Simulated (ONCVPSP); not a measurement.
# How hard is this platinum ONCV potential?

```json
{
  "Element": "Pt (Z = 78)",
  "Generator": "ONCVPSP 4.0.1",
  "Type": "optimised norm-conserving Vanderbilt (ONCV)",
  "Functional": "PBEsol",
  "Relativity": "scalar-relativistic",
  "Frozen core": "[Xe] 4f14",
  "Valence charge": "10",
  "Reference configuration": "5d9 6s1",
  "Partial waves": "6s: rc 2.60 bohr, ncon 4, nbas 9, qcut 2.5 1/bohr, 1 projector; p scattering state at 0.05 Ha: rc 2.80 bohr, ncon 4, nbas 8, qcut 2.5 1/bohr, 2 projectors, debl 0.4 Ha; 5d: rc 2.05 bohr, ncon 4, nbas 9, qcut 7.8 1/bohr, 2 projectors, debl 3.5 Ha",
  "Local potential": "polynomial inside 1.65 bohr (lpopt 5, dvloc0 2 Ha)",
  "Core correction": "Teter function, fcfact 1.5, rcfact 1.2"
}
```

**Question.** For each optimised wave give the share of its norm inside rc, the residual kinetic energy above qcut (Ha) and the cutoffs (Ha) for errors of 10, 1, 0.1 and 0.01 mHa per electron.

**Answer.**

```csv
wave,norm inside rc,residual KE,10 mHa,1 mHa,0.1 mHa,0.01 mHa
6s,0.444,2.2e-03,2.2,5.5,30.7,37.0
p projector 1,0.332,9.7e-04,1.0,3.1,14.2,24.6
p projector 2,0.226,1.8e-03,1.6,3.9,23.8,34.2
5d,0.745,7.2e-08,14.7,18.9,22.6,25.4
d projector 2,0.234,9.7e-08,16.9,20.9,23.5,25.5
```

The occupied waves need 19 Ha and 31 Ha for 1 and 0.1 mHa. Note: ghosts flagged at negative energy: s at -28.6 eV; GHOST(+) flagged for p at 44.1 eV. A true bound ghost makes a file unfit for plane-wave use. 1 of 4 tests not solved or not reliable.

Cost: the ONCVPSP run behind this took 6.8 s (wall time) on one thread (processor not recorded).
